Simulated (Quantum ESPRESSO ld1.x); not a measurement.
Values are calculated unless marked as measured or tabulated.
Lr3+, configuration [Rn] 5f12 7p2 (not the ground configuration). Level of theory: Dirac Kohn-Sham, LDA (Slater exchange, VWN5 correlation), spin-unpolarised, spherical densities, point nucleus; open shells fill j = l - 1/2 first (ld1.x of Quantum ESPRESSO 7.5).

Unscreened Slater integrals over Kohn-Sham orbitals (cm^-1). Large and small components are both included. Empty in this configuration: 7p3/2.

integral          value
F0(7p3/2,7p3/2)   57976
F2(7p3/2,7p3/2)   32275
F0(7p3/2,7p1/2)   61485
G2(7p3/2,7p1/2)   31140
F0(7p3/2,5f7/2)   74810
F2(7p3/2,5f7/2)   13739
G2(7p3/2,5f7/2)  3646.1
G4(7p3/2,5f7/2)  3314.3
F0(7p3/2,5f5/2)   74955
F2(7p3/2,5f5/2)   13403
G2(7p3/2,5f5/2)  3533.1
G4(7p3/2,5f5/2)  3211.5
F0(7p3/2,6p3/2)   71513
F2(7p3/2,6p3/2)   20789
G0(7p3/2,6p3/2)  3814.5
G2(7p3/2,6p3/2)  5453.2
F0(7p1/2,7p1/2)   66246
F0(7p1/2,5f7/2)   84329
G4(7p1/2,5f7/2)  4177.9
F0(7p1/2,5f5/2)   84513
G2(7p1/2,5f5/2)  4439.9
F0(7p1/2,6p3/2)   80198
G2(7p1/2,6p3/2)  7361.3
F0(5f7/2,5f7/2)  210380
F2(5f7/2,5f7/2)  105550
F4(5f7/2,5f7/2)   69458
F6(5f7/2,5f7/2)   51221
F0(5f7/2,5f5/2)  213040
F2(5f7/2,5f5/2)  106890
F4(5f7/2,5f5/2)   70362
G2(5f7/2,5f5/2)  106670
G4(5f7/2,5f5/2)   70244
G6(5f7/2,5f5/2)   51819
F0(5f7/2,6p3/2)  154430
F2(5f7/2,6p3/2)   63950
G2(5f7/2,6p3/2)   35468
G4(5f7/2,6p3/2)   27242
F0(5f5/2,5f5/2)  215810
F2(5f5/2,5f5/2)  108370
F4(5f5/2,5f5/2)   71389
F0(5f5/2,6p3/2)  155320
F2(5f5/2,6p3/2)   63075
G2(5f5/2,6p3/2)   33552
G4(5f5/2,6p3/2)   25998
F0(6p3/2,6p3/2)  133050
F2(6p3/2,6p3/2)   73143

Run time: the run behind this took 1 s of wall time on one thread (processor not recorded).
